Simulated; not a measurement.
Values are calculated unless marked as measured or tabulated.
Mg4+, 8 electrons, occupied as [He] 2s2 2p4.

Level of theory: scalar-relativistic Kohn-Sham, r2SCAN, spin-polarised, spherical densities, finite nucleus; open shells are filled with parallel spins first; meta-GGA in the generalised Kohn-Sham scheme; Fermi nuclear charge, rms radius 3.057 fm (a radial shooting solver on a logarithmic mesh with Libxc functionals).

Energy parts (hartree):
| part | energy |
|---|---|
| total | -192.51066 |
| kinetic | 192.86061 |
| electron-nucleus | -436.99824 |
| Hartree | 65.77993 |
| exchange-correlation | -14.15295 |

Orbitals (lengths in bohr, moments of r in powers of bohr; <r^-3> diverges for s and p1/2; r(max) is where P^2 peaks):
orbital  occ.  eigenvalue (hartree)  <1/r>  <r^-3>   r(max)     <r^4>
1s up       1             -50.33809  11.63       -  0.08512  0.001376
1s down     1             -50.19609  11.65       -  0.08502  0.001353
2s up       1              -6.13081  2.277       -   0.5250    0.4280
2s down     1              -5.85002  2.229       -   0.5307    0.4616
2p up       3              -4.90831  2.169   31.77   0.4483    0.4133
2p down     1              -4.58222  2.123   30.40   0.4575    0.4696

The highest occupied level is 2p down at -124.69 eV. The electron density at the nucleus is 1169 e/bohr^3 (large components only). For comparison, the ionisation energy in NIST's Atomic Spectra Database is 141.33 eV (semi-empirical). In exact Kohn-Sham theory the highest level is minus the ionisation energy, but local and semilocal functionals leave it too shallow, through self-interaction and a potential that decays too fast; potentials with the right tail come closer. Summed over all electrons, <r^2> = 2.851 bohr^2, which gives a Langevin (diamagnetic) susceptibility term of -2.26 x 10^-6 cm^3/mol. The spin density at the nucleus is -0.127 e/bohr^3 (1s -2.223, 2s 2.096). The density falls to 0.001 e/bohr^3 at r = 1.88 bohr. Spin moment in Bohr magnetons: 2.

Time and hardware: the calculation behind this took 0.09 s of wall time on one thread (processor not recorded).
